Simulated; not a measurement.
Program: an electronic-structure code.

Input:

```yaml
crystal:
  periodic: [false, false, false]
  atoms:
    - { symbol: B, position_ang: [0.004098, -0.031397, -0.027872] }
    - { symbol: Cl, position_ang: [-0.009492, -0.117454, 1.77053] }
    - { symbol: C, position_ang: [1.390744, 0.087986, -0.767748] }
    - { symbol: H, position_ang: [1.630891, -0.88623, -1.230225] }
    - { symbol: H, position_ang: [1.333741, 0.815207, -1.593289] }
    - { symbol: H, position_ang: [2.226101, 0.360199, -0.108728] }
    - { symbol: C, position_ang: [-1.380171, -0.071487, -0.781515] }
    - { symbol: H, position_ang: [-2.129472, -0.692172, -0.269419] }
    - { symbol: H, position_ang: [-1.791408, 0.95338, -0.823604] }
    - { symbol: H, position_ang: [-1.275032, -0.418132, -1.819629] }
magnetization:
  spin_polarized: true
  initial_magnetization: 1
basis:
  gaussian: { orbitals: STO-3G }
hamiltonian:
  xc: b3lyp
md:
  timestep: 0.5
  n_steps: 25
  ensemble: nvt_langevin
  temperature: 300.0
  initial_velocities: maxwell_boltzmann
  seed: 127032
  friction: 0.005
```

Command:

```bash
$ dft run input.yaml --threads 1 --pin off --max-ram 2048MiB --backend cpu --events-out ev --progress --plain --runs-dir out
```

Q: Does this input run?

A: The input was rejected before any iteration.

```
Error: a molecule whose nuclei and cores have a total charge of 40 cannot have a net charge of 0 together with 1 unpaired electrons
```

Timing: the B3LYP/STO-3G dynamics run behind this (10 atoms in its input) lasted 0.04 s of wall time on one thread of Arm Neoverse N1. The host was shared with other jobs. The program was a development build.
